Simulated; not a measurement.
One start relaxed at several levels (unnamed code in def2-TZVP with def2 ECPs; correlated levels with the program's default frozen cores; PBE unrestricted, r2SCAN unrestricted, B3LYP (VWN5) unrestricted, PBE0 unrestricted, CCSD(T) unrestricted): [PbCl]+, multiplicity 1.

```xyz
2

Pb    -0.6865    -0.7089    -0.6642
Cl     0.6865     0.7089     0.6642
```
Charge +1, spin multiplicity 1.

CCSD(T) started from a stationary point reached with PBE0/def2-TZVP with def2 ECPs. Bonds are judged by distance (1.2 times the sum of covalent radii, 1.32 for bridging hydrogen, 1.5 where pieces are held stiffly; atoms across a flat four-ring of two O, N, S or halogen bridges, and doubly bridged s-block atoms, are not joined).

| level | first stationary point | lowering from it (kcal/mol) | final structure | point group | Cl–Pb bonds (Å) | lowest mode (cm⁻¹) | rough cost (core-s, shared machine) |
|---|---|---|---|---|---|---|---|
| PBE | minimum | 0.0 | same bonds | C∞v | 2.374 | 369 | 20 |
| r2SCAN | minimum | 0.0 | same bonds | C∞v | 2.356 | 382 | 30 |
| B3LYP (VWN5) | minimum | 0.0 | same bonds | C∞v | 2.374 | 373 | 30 |
| PBE0 | minimum | 0.0 | same bonds | C∞v | 2.350 | 386 | 30 |
| CCSD(T) | minimum | 0.0 | same bonds | C∞v | 2.359 | 388 | 1000 (from a pre-relaxed start) |

No other multiplicity that converged ends lower. Spin–orbit coupling is left out, which matters for heavy atoms.
PBE, r2SCAN, B3LYP (VWN5), PBE0: At the end point <S²> = 0.00.
CCSD(T): At the end point <S²> of the reference = 0.00.
CCSD(T): Frozen orbitals beyond the core potentials: 9.
